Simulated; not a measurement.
H₄Cl₂Ga₂, singlet, geometry from GFN2-xTB (such geometries of metal compounds can be far from the true shape). Base run: the program with R2SCAN/3-21G.

The input:
Input:
```yaml
crystal:
  periodic: [false, false, false]
  atoms:
    - {symbol: Ga, position_ang: [1.62823657, -0.00036329, -0.00619101]}
    - {symbol: Ga, position_ang: [-1.62823657, 0.00036329, 0.00619101]}
    - {symbol: Cl, position_ang: [0.00032830, 1.60113949, -0.00761274]}
    - {symbol: H, position_ang: [2.36593194, 0.00596088, 1.35574437]}
    - {symbol: H, position_ang: [2.35555095, -0.00701433, -1.37369677]}
    - {symbol: Cl, position_ang: [-0.00032830, -1.60113949, 0.00761274]}
    - {symbol: H, position_ang: [-2.35555095, 0.00701433, 1.37369677]}
    - {symbol: H, position_ang: [-2.36593194, -0.00596088, -1.35574437]}
basis:
  gaussian:
    orbitals: 3-21G.json
hamiltonian:
  xc: r2scan
```
The basis file holds 3-21G in the JSON format of the Basis Set Exchange.

The base run was repeated with changes; each row names its change, and settings that it needs were set with it.

| change | ΔE vs base (mEh) |
|---|---|
| base | 0.000 |
| lower_state_search = full | 0.000 |
| nuclear_model = gaussian | (withheld) |
| final_grid = 4, 8, 17 | (withheld) |
| lower_state_search = light | 0.000 |
| point_charge = charge:0.5 position_ang:-5.6598, 0.1636, -0.8581 | -0.021 |
| final_grid = 6, 12, 29 | (withheld) |
| final_grid = 14, 28, 59 | 0.006 |
| lower_state_search = off | 0.000 |
| accuracy = high | 0.017 |
| final_grid = 10, 20, 41 | -0.003 |

Task: Complete the blanks.

Result: 
- nuclear_model = gaussian, ΔE vs base (mEh): 12.024
- final_grid = 4, 8, 17, ΔE vs base (mEh): -1.705
- final_grid = 6, 12, 29, ΔE vs base (mEh): 0.734
